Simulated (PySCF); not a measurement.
## Relativistic terms along the 18-electron series

Hartree-Fock calculated with PySCF 2.14 for the closed shells 1s1/2, 2s1/2, 2p1/2, 2p3/2, 3s1/2, 3p1/2, 3p3/2, each ion in its own even-tempered s, p basis with a Gaussian nucleus. DC is four-component Dirac-Coulomb; Gaunt and Breit enter at first order (for levels, after relaxing the spinors in their mean field); X2C-1e keeps the bare 1/r₁₂; QED is absent.

```csv
ion,E(DC) (hartree),DC − non-relativistic (hartree),X2C-1e − DC (hartree),Gaunt (hartree),Breit (hartree)
V(5+),-942.480,-5.407,0.1122,0.3379,0.3092
Zn(12+),-1734.496,-17.00,0.2656,0.8371,0.7610
Rb(19+),-2779.570,-41.83,0.5205,1.690,1.531
Ru(26+),-4085.582,-87.93,0.9045,3.001,2.713
Ba(38+),-6963.260,-248.4,1.956,6.641,5.994
Sm(44+),-8723.988,-386.5,2.719,9.288,8.383
Ta(55+),-12562.583,-793.2,4.666,15.97,14.42
Au(61+),-15020.807,-1130,6.114,20.83,18.82
Th(72+),-20293.022,-2057,9.762,32.54,29.46
```

**Question.** Estimate the missing row, Ho(49+).

**Answer.** The calculation gives E(DC) (hartree) -10366.921; DC − non-relativistic (hartree) -542.8; X2C-1e − DC (hartree) 3.505; Gaunt (hartree) 12.01; Breit (hartree) 10.84.

**Question.** With what power of Z does each term grow between Z = 30 and Z = 90?

**Answer.** DC − non-relativistic: 4.36; X2C-1e − DC: 3.28; Gaunt: 3.33; Breit: 3.33. One-electron relativistic terms scale as Z⁴α² at low Z and faster as Zα grows; two-electron ones (picture change, Gaunt, Breit) as Z³α².

Time and hardware: 10 timed runs behind this took 2.2 to 4.6 min of wall time each (median 3.4 min), on one thread of various Arm Neoverse and Intel Xeon processors. The hosts were shared, so the times are rough.
